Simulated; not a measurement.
Reactions of `N[Si](O)(Cl)Br`.

Computed with an electronic-structure code on PBE0-D4/def2-TZVP structures; ΔE is electronic, products minus reactants. CCSD(T)/CBS adds triple-zeta CCSD(T) − MP2 to the extrapolated MP2 energy (def2 sets, frozen cores). This one scheme is used for every species. Functionals use def2-TZVPP. B3LYP here is the variant with VWN-RPA as its local correlation; programs differ in this. def2 core potentials past Kr. For Br, Ge, In, Sb outer-core shells are correlated without core-valence functions, which leaves a few kJ/mol of doubt a bond. Scalar relativity is left out up to krypton. One conformer a species, not always the lowest. Close contacts that the SMILES don't draw, and that count in the energies: Br···B 2.28 Å in `BC(C)Br`.

| reaction | B3LYP-D4 (eV) | ωB97M-V (eV) | PBE-D4 (eV) | CCSD(T)/CBS(def2) (eV) |
| --- | --- | --- | --- | --- |
| `N[Si](O)(Cl)Br` + `C[CH2][Ge][Cl]` → `CC[Si](N)(O)Cl` + `[Cl][Ge][Br]` | -0.75 | -0.66 | -0.73 | -0.59 |
| `N[Si](O)(Cl)Br` + `C=C(O)Br` → `O[Si](Cl)(Br)Br` + `C=C(N)O` | -0.51 | -0.52 | -0.55 | -0.48 |
| `N[Si](O)(Cl)Br` + `OC(F)[SiH2][SiH3]` → `O[Si]([SiH3])(Cl)Br` + `N[SiH2]C(O)F` | 0.07 | 0.10 | 0.05 | 0.11 |
| `N[Si](O)(Cl)Br` + `N[SiH2]N[SiH2]O` → `N[Si](N)(O)Br` + `O[SiH2]N[SiH2]Cl` | -0.26 | -0.26 | -0.24 | -0.25 |
| `N[Si](O)(Cl)Br` + `N=CS` → `N[SiH](Cl)Br` + `N=C(O)S` | 1.30 | 1.31 | 1.16 | 1.38 |
| `N[Si](O)(Cl)Br` + `CC(=N)C(C)=O` → `C[Si](N)(O)Cl` + `CC(=O)C(=N)Br` | 1.00 | 1.08 | 0.91 | 1.09 |
| `N[Si](O)(Cl)Br` + `BN([SiH3])CC` → `N[SiH](O)Br` + `BN(CC)[SiH2]Cl` | -0.07 | -0.07 | -0.05 | -0.08 |
| `N[Si](O)(Cl)Br` + `[OH][InH][SH]` → `O[SiH](Cl)Br` + `[NH2][In]([OH])[SH]` | 0.71 | 0.75 | 0.67 | 0.63 |
| `N[Si](O)(Cl)Br` + `BC(C)F` → `N[Si](O)(F)Cl` + `BC(C)Br` | -1.16 | -1.17 | -1.19 | -1.28 |
| `N[Si](O)(Cl)Br` + `O[B](O)[SbH2]` → `N[Si](O)(Cl)[SbH2]` + `OB(O)Br` | -0.25 | -0.20 | -0.28 | -0.21 |

Largest T1 diagnostic: 0.016, for `[OH][InH][SH]`.

Wall-clock times of runs on species here (3 to 15 atoms): PBE-D4/def2-TZVPP single point (31 runs), 0.9 to 11 s each on 2 to 4 threads, plus one NVIDIA H100 GPU for one of the runs; PBE0-D4/def2-TZVP vibrational analysis (23 runs), 32 s to 7.2 min each on 2 to 4 threads, plus one NVIDIA H100 GPU for 2 of the runs. They ran on various AMD EPYC, Arm Neoverse and Intel Xeon processors (where recorded). Some hosts and some GPUs were shared, and the program was a development build.
